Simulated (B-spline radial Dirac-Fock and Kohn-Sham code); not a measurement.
**Binding energies of Pa⁴⁵⁺**

System: Pa⁴⁵⁺ in the configuration [Kr] 4d10; nuclear rms radius 5.6995 fm (A = 231).

The run's input, task.json:

```json
{"items": [{
  "Z": 91,
  "q": 45,
  "cfg": [[1, 0, 2], [2, 0, 2], [2, 1, 6], [3, 0, 2], [3, 1, 6], [3, 2, 10], [4, 0, 2], [4, 1, 6], [4, 2, 10]],
  "A": 231,
  "rrms": 5.6995,
  "do": ["binding"]
}]}
```

Launch: `python xray_run.py task.json out`

Model: relaxed Dirac-Fock hole states (ΔSCF) with Breit and QED corrections and a finite nucleus. Program: a radial atomic solver. No correlation. Energies are counted from the vacuum level.

All terms are in eV, carry their sign (relaxation lowers the binding energy) and add up to the binding energy; ⟨r⟩ is the mean radius of the orbital in the initial state.

```tsv
subshell	−ε (Koopmans)	relaxation	Gaunt	retardation	self-energy	vacuum polarisation	binding energy	⟨r⟩ (bohr)
1s	115448.5	-73.91	-512.63	49.57	-326.56	80.29	114665.3	0.014
2s	23319.8	-32.89	-63.31	5.03	-52.95	12.52	23188.2	0.057
2p1/2	22523.2	-38.52	-106.09	10.42	-4.35	1.40	22386.1	0.047
2p3/2	18895.0	-32.79	-68.33	16.06	-4.84	-0.37	18804.7	0.057
3s	7445.4	-10.26	-13.34	1.08	-12.65	2.97	7413.2	0.148
3p1/2	7088.4	-11.44	-21.86	1.80	-1.37	0.37	7055.8	0.140
3p3/2	6232.1	-9.45	-13.93	3.37	-1.33	-0.11	6210.7	0.157
3d3/2	5673.8	-11.97	-9.85	0.90	0.79	-0.13	5653.5	0.135
3d5/2	5500.5	-11.23	-7.08	0.99	0.34	-0.12	5483.4	0.141
4s	3223.6	-1.84	-4.09	0.40	-3.88	0.91	3215.1	0.307
4p1/2	3060.9	-1.98	-6.50	0.59	-0.41	0.12	3052.8	0.303
4p3/2	2797.1	-1.60	-4.09	1.08	-0.41	-0.04	2792.1	0.330
4d3/2	2538.7	-1.81	-2.77	0.33	0.22	-0.04	2534.6	0.320
4d5/2	2486.3	-1.65	-1.95	0.37	0.09	-0.04	2483.1	0.327
```

For the deepest level, K (1s), the Breit terms make up -0.404 % of the binding energy, QED -0.215 % and orbital relaxation -0.064 %.

Spin-orbit splittings: 2p 3581.4 eV, 3p 845.2 eV, 3d 170.1 eV, 4p 260.7 eV, 4d 51.57 eV.

Going to the tabulated ground configuration of the next ion removes an electron from N5 (4d5/2), computed at 2483.1 eV. NIST lists 2483 ± 4 eV as the ionisation energy of this species (theoretical), -0.08 eV from the computed value, within the stated uncertainty.
